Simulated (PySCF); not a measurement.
The aim was a calculation of AlCl₂F (SMILES [F][Al]([Cl])[Cl]), singlet, at a GFN2-xTB geometry (such geometries of metal compounds can be far from the true shape) with LC-WPBE/6-31G, TDA run with PySCF.

The PySCF input:
```python
from pyscf import gto, scf, dft, tdscf

mol = gto.M(
    atom='''
Al    0.260491   -0.087644   -0.041759
F     1.811311   -0.609430   -0.290372
Cl   -0.552815   -0.519004    1.754756
Cl   -0.605313    0.908666   -1.569096
''',
    basis='6-31g',
    charge=0,
    spin=0,
    verbose=4,
)

mf = dft.RKS(mol)
mf.xc = 'lc_wpbe'
mf.max_cycle = 2
mf.kernel()
td = mf.TDA()
td.nstates = 5
td.kernel()
td.analyze()
```

It wrote (shortened):

```
eigh max_cycle = 100

WARN: Ground state SCF is not converged

Excitation energies (eV)
[4.5798802  4.89639632 5.13797491 5.51035933 5.94962205]

** Singlet excitation energies and oscillator strengths **
Excited State   1:      4.57988 eV    270.71 nm  f=0.0000
      28 -> 30        0.69939
Excited State   2:      4.89640 eV    253.22 nm  f=0.0379
      28 -> 29       -0.67616
      28 -> 31       -0.17473
Excited State   3:      5.13797 eV    241.31 nm  f=0.0188
      27 -> 29       -0.67581
      27 -> 31       -0.17978
Excited State   4:      5.51036 eV    225.00 nm  f=0.0016
      26 -> 29       -0.38119
      27 -> 30       -0.56802
Excited State   5:      5.94962 eV    208.39 nm  f=0.0029
      26 -> 30       -0.69447

** Transition electric dipole moments (AU) **
state          X           Y           Z        Dip. S.      Osc.
  1         0.0000      0.0000     -0.0000      0.0000      0.0000
  2        -0.0081      0.2217     -0.5162      0.3157      0.0379
  3        -0.1349     -0.3336     -0.1412      0.1494      0.0188
  4         0.1010     -0.0340     -0.0162      0.0116      0.0016
  5         0.0491      0.1214      0.0514      0.0198      0.0029

** Transition velocity dipole moments (imaginary part, AU) **
state          X           Y           Z        Dip. S.      Osc.
  1         0.0000      0.0000     -0.0000      0.0000      0.0000
  2        -0.0015      0.0413     -0.0962      0.0110      0.0406
  3        -0.0271     -0.0670     -0.0283      0.0060      0.0212
  4        -0.0879      0.0296      0.0141      0.0088      0.0290
  5         0.0360      0.0891      0.0377      0.0107      0.0325

** Transition magnetic dipole moments (imaginary part, AU) **
state          X           Y           Z
  1        -0.3283      0.1104      0.0526
  2        -0.1192     -0.2950     -0.1248
  3         0.0047     -0.1273      0.2963
  4         0.0000     -0.0000      0.0000
  5        -0.0177      0.4820     -1.1221
```

**Question.** Why isn't this the intended calculation, and what should change?

**Answer.** The response ran on an unconverged SCF. The run doesn't converge: `WARN: Ground state SCF is not converged`. Mend: converge the SCF first.
```diff
 mf.xc = 'lc_wpbe'
-mf.max_cycle = 2
 mf.kernel()
```
The mended run converges to -1262.32072 Eh.
